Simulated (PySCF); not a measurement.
Electron correlation in No⁸⁴⁺ (nobelium, charge +84)

[Ar], closed-shell 1S. Calculation: PySCF 2.14, in an even-tempered Gaussian basis (16 s from 32 bohr⁻², ratio 2.5; 13 p from 42 bohr⁻², ratio 2.5; 4 d from 160 bohr⁻², ratio 2.7; 4 f from 250 bohr⁻², ratio 2.7); scalar relativity by spin-free X2C-1e. Frozen: 1s2; 16 electrons correlated; the 18 highest virtual orbitals of each spin left out.

```tsv
level	correlation energy (mhartree)
CCSD	-802.72
(T)	-0.39
CCSD(T)	-803.11
```

Diagnostics: T1 = 7.7e-05, D1 = 0.0002, largest double amplitude 0.009.

Q: Is a single reference adequate?

A: Yes, within this model without spin-orbit coupling: T1 lies below 0.03 and no double amplitude reaches 0.07.

At this charge the one-electron X2C treatment keeps the bare 1/r₁₂, with no two-electron picture change or Breit term. The effect here is smaller than on the frozen 1s shell; and a scalar Hamiltonian misses the large spin-orbit splitting of the p shells, which matters for ns² → np² pairs.
